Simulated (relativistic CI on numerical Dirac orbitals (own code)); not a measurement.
# One change at a time: Ac⁷⁹⁺

Base calculation: Dirac-Coulomb-Breit CI, separate exchange-only KLI orbitals for each configuration, a model potential for QED, unscaled Slater integrals.

CI space (outside the closed core 1s2): 2s²2p⁶, 2s²2p⁵3s, 2s²2p⁵3p, 2s²2p⁵3d, 2s2p⁶3s, 2s2p⁶3p, 2s2p⁶3d, 2s²2p⁵4s, 2s²2p⁵4p, 2s²2p⁵4d, 2s²2p⁵4f, 2s²2p⁴3s², 2s²2p⁴3s3p, 2s²2p⁵5s, 2s²2p⁴3s3d, 2s²2p⁵5p, 2s²2p⁴3p², 2s²2p⁵5d, 2s²2p⁵5f, 2s²2p⁵5g, 2s2p⁶4s, 2s²2p⁴3p3d, 2s2p⁶4p, 2s2p⁶4d, 2s2p⁵3s², 2s2p⁶4f, 2s²2p⁴3d², 2s2p⁵3s3p, 2s2p⁵3s3d, 2s2p⁵3p², 2s2p⁶5s, 2s2p⁵3p3d, 2s2p⁶5p, 2s2p⁶5d, 2s2p⁶5f, 2s2p⁶5g. Levels of other configurations are missing.

Variants: (1) valence Slater integrals scaled by 0.9; (2) Breit term removed; (3) one mean potential for all configurations. Shifts of the energy above 2s²2p⁶ ¹S0, in eV, for the lowest level and the first level of each name with at least 55 % of one term (blank where a level changes its place among those of its configuration and J or its character, or is not in the variant):

```csv
Level,Base,Δ(1),Δ(2),Δ(3)
2s²2p⁶ ¹S0,0.0,0.0,0.0,0.0
2s²2p⁵3s ³P°2,12053.1,+0.3,+34.4,-2.7
2s²2p⁵3s ¹P°1,12064.4,-0.7,+33.5,-2.7
2s²2p⁵3p ³D3,13180.9,+0.5,+36.7,-2.5
2s²2p⁵3p ¹P1,13181.9,+0.5,+35.4,-2.5
2s²2p⁵3p ³P2,13198.3,-0.9,+33.3,-2.5
2s²2p⁵3p ¹S0,13273.2,-8.0,+29.9,-1.3
2s²2p⁵3d ³P°0,13382.9,+2.1,+29.7,-2.8
2s²2p⁵3d ³P°1,13395.1,+0.4,+35.5,-2.8
2s²2p⁵3d ³F°4,13591.9,+1.0,+44.3,-2.8
2s²2p⁵3d ³D°3,13614.4,-0.9,+40.7,-2.8
2s²2p⁵3d ¹P°1,13649.2,-4.8,+42.8,-2.8
2s²2p⁵3s ³P°0,15374.7,+0.7,+67.6,-2.3
2s²2p⁵3s ³P°1,15378.0,0.0,+70.3,-2.3
2s²2p⁵3p ³D1,15568.5,+1.2,+63.1,-2.2
2s²2p⁵3p ³P0,15636.5,-5.1,+57.3,-1.4
2s2p⁶3s ³S1,16028.8,+1.4,+36.1,-2.0
2s2p⁶3s ¹S0,16078.3,-3.5,+33.0,-1.5
2s2p⁶3p ³P°1,16234.7,0.0,+28.6,-2.1
2s2p⁶3p ³P°0,16236.3,+0.2,+23.7,-2.1
2s²2p⁵3d ³F°2,16715.8,+0.5,+73.6,-2.3
2s2p⁶3p ³P°2,17164.1,+0.3,+36.5,-2.0
```

At this charge energies of transitions that change n are usually good to better than 1 %, and those within a shell (Δn = 0) to a few per cent.

Ionisation energy from the two ground configurations alone: base 23473.3 eV; Breit term removed 23519.5 eV. The NIST ASD value (theoretical) is 23480 eV.

LS names give the leading component of a level, which can be under half, so a name can repeat, a term be missing and a line seem to break the LS rules.

Timing: 4 timed runs behind this took 0.73 to 1.8 s of wall time each, on one thread (processor not recorded).
